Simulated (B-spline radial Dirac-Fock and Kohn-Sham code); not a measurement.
**Scattering functions of Pu²²⁺**

System: the Pu²²⁺ ion, configuration 1s2 2s2 2p6 3s2 3p6 3d10 4s2 4p6 4d10 4f14 5s2 5p6 5d4.

The run's input, task.json:

```json
{"items": [{
  "Z": 94,
  "q": 22,
  "cfg": [[1, 0, 2], [2, 0, 2], [2, 1, 6], [3, 0, 2], [3, 1, 6], [3, 2, 10], [4, 0, 2], [4, 1, 6], [4, 2, 10], [4, 3, 14], [5, 0, 2], [5, 1, 6], [5, 2, 4]],
  "A": 244,
  "rrms": 5.8948,
  "do": ["scatter"],
  "s": [0.0, 0.05, 0.1, 0.15, 0.2, 0.25, 0.3, 0.35, 0.4, 0.45, 0.5, 0.6, 0.7, 0.8, 0.9, 1.0, 1.1, 1.2, 1.4, 1.6, 1.8, 2.0, 2.5, 3.0, 3.5, 4.0, 5.0, 6.0],
  "pz": [0, 0.1, 0.15, 0.21, 0.31, 0.46, 0.67, 0.98, 1.4, 2.1, 3.1, 4.5, 6.6, 9.6, 14.0, 21.0, 30.0, 44.0, 64.0, 94.0, 140.0],
  "hv_scatter": [2000, 5000, 8047.8, 10000, 30000, 100000, 500000, 1000000]
}]}
```

Run with: `python xray_run.py task.json out`

Level of theory: configuration-average Dirac-Fock orbitals; a radial atomic solver. f₀ is the Fourier transform of the spherical electron density, S the Waller-Hartree incoherent function, and s = sin θ/λ. The electron scattering factor follows from the Mott-Bethe formula f_e = 0.023934 Å⁻¹·(Z − f₀)/s².

| s (Å⁻¹) | f₀ | S | f_e (Å) |
| --- | --- | --- | --- |
| 0 | 72.000 | 0.000 | – |
| 0.05 | 71.797 | 0.170 | 212.558 |
| 0.1 | 71.197 | 0.670 | 54.577 |
| 0.15 | 70.219 | 1.467 | 25.297 |
| 0.2 | 68.895 | 2.513 | 15.022 |
| 0.25 | 67.269 | 3.751 | 10.237 |
| 0.3 | 65.389 | 5.125 | 7.608 |
| 0.35 | 63.311 | 6.580 | 5.996 |
| 0.4 | 61.087 | 8.075 | 4.923 |
| 0.45 | 58.773 | 9.578 | 4.164 |
| 0.5 | 56.416 | 11.069 | 3.598 |
| 0.6 | 51.741 | 13.980 | 2.809 |
| 0.7 | 47.324 | 16.775 | 2.280 |
| 0.8 | 43.303 | 19.443 | 1.896 |
| 0.9 | 39.722 | 21.959 | 1.604 |
| 1 | 36.558 | 24.291 | 1.375 |
| 1.1 | 33.754 | 26.426 | 1.192 |
| 1.2 | 31.250 | 28.373 | 1.043 |
| 1.4 | 26.947 | 31.821 | 0.819 |
| 1.6 | 23.403 | 34.877 | 0.660 |
| 1.8 | 20.532 | 37.686 | 0.543 |
| 2 | 18.277 | 40.306 | 0.453 |
| 2.5 | 14.696 | 46.112 | 0.304 |
| 3 | 12.587 | 50.760 | 0.217 |
| 3.5 | 10.818 | 54.244 | 0.163 |
| 4 | 9.163 | 56.856 | 0.127 |
| 5 | 6.638 | 60.575 | 0.084 |
| 6 | 5.299 | 63.163 | 0.059 |

f₀ starts at the number of electrons, 72, and has fallen to half at s ≈ 1.02 Å⁻¹. The sum of ⟨r²⟩ over the electrons is 11.02 bohr². For an ion f_e diverges as s goes to zero, because of the net charge.

Values without a named source are computed, but for edge energies of neutral atoms, which are taken from tables.
